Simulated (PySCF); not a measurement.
# Electric field gradients of `[H][Pt-](<-[C-]#[O+])(<-[C-]#[O+])<-[C-]#[O+]`, [C3HO3Pt]-

Bonds: Pt1-C3 1.928 Å, Pt1-C5 1.927 Å, Pt1-C7 1.926 Å, C3-O4 1.158 Å, C5-O6 1.158 Å, C7-O8 1.158 Å. Pt1 carries H2.

Total charge -1.

[PySCF 2.14.0: field gradients with picture change; PBE0/pcJ-1 (dyall-v2z on Pt), two-component X2C with spin–orbit coupling (screened-nuclear two-electron part), isolated molecule, finite nuclei, PBE0-D3(BJ)/def2-SVP geometry]

Quadrupole moments (barn): 17O -0.02558.

Problem. Give Vzz, the asymmetry η and eQq/h.

Solution. 
```csv
nucleus,atoms,Vzz (au),η,eQq/h (MHz)
17O,O4/O6/O8,0.106,0.95,-0.64
```

Problem. What do the heavy atoms' gradients become without picture change, and without relativity?

Solution. 
```csv
atoms,with picture change,without,non-relativistic
Pt1,-0.683,0.111,-0.268
```

Vzz in au. Without picture change the untransformed operator acts on decoupled orbitals, whose amplitude near the nucleus is too large, though p and d parts of opposite sign can make the total fall.

Time and hardware: of two timed runs behind this (PBE0/pcJ-1 Pt:dyall-v2z NMR shielding; inputs of 8 atoms), the shorter took 2.9 min of wall time and the longer 10 min, on one thread of Intel Xeon Platinum 8488C. The hosts were shared with other jobs.
